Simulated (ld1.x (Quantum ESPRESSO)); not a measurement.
LDA (PZ) RRKJ dataset for Er, non-relativistic all-electron reference.

Input for ld1.x (Quantum ESPRESSO) 7.5:

```
&input
   title='Er', zed=68., rel=0, dft='PZ', iswitch=3,
   config='[Xe] 4f11.5 5d0.5 6s2 6p0',
   nld=4, rlderiv=3.10, eminld=-5.0, emaxld=5.0, deld=0.02
 /
 &inputp
   pseudotype=2, tm=.false., rho0=0.001, lloc=1,
   nlcc=.true.,
   file_pseudopw='Er.UPF', file_wfcaegen='ae.wfc', file_wfcncgen='nc.wfc', file_beta='beta', file_chi='chi'
 /
4
5S  1  0   2.00   0.00  2.30  2.30  0.0
5D  3  2   0.50   0.00  2.85  2.85  0.0
4F  4  3  11.50   0.00  0.60  0.60  0.0
5P  2  1   6.00   0.00  2.30  2.30  0.0
 &test
   configts(1)='4f11.5 5s2 5p6 5d0.5 6s2 6p0'
 /
```

Command:

```bash
ld1.x < Er.in > Er.out
```

Resulting log (shortened: banner, matrices, multipoles, cross overlaps and the repeated all-electron block are left out):

```
[... start of the log left out ...]

      Wfc   5D  rcut= 2.873  Estimated cut-off energy=       28.20 Ry
      This function has    0 nodes for 0 < r <    2.873

      Wfc   4F  rcut= 0.595  Estimated cut-off energy=      826.93 Ry
      This function has    0 nodes for 0 < r <    0.595

       Warning: n=2, l=0 expected 1 nodes, found 2
       Setting wfc to zero for this iteration
       (This warning will only be printed once per wavefunction)

     ------------------- End of pseudopotential generation -------------------

     Computing logarithmic derivative in   3.11666

       Warning: n=1, l=0 expected 0 nodes, found 1
       Setting wfc to zero for this iteration
       (This warning will only be printed once per wavefunction)

       Warning: n=4, l=3 expected 0 nodes, found 1
       Setting wfc to zero for this iteration
       (This warning will only be printed once per wavefunction)

       Warning: n=2, l=1 expected 0 nodes, found 1
       Setting wfc to zero for this iteration
       (This warning will only be printed once per wavefunction)

     [... 2 repeated lines left out ...]
       (This warning will only be printed once per wavefunction)

 %%%%%%%%%%%%%%%%%%%%%%%%%%%%%%%%%%%%%%%%%%%%%%%%%%%%%%%%%%%%%%%%%%%%%%%%%%%%%%
     Error in routine run_pseudo (1):
     Errors in PS-KS equation
 %%%%%%%%%%%%%%%%%%%%%%%%%%%%%%%%%%%%%%%%%%%%%%%%%%%%%%%%%%%%%%%%%%%%%%%%%%%%%%

     stopping ...
```

The run stopped because the pseudo-atom solver did not find the valence states with the expected number of nodes, which is the usual sign of a ghost state.

The run took about 0.76 s on one core of a shared server CPU.
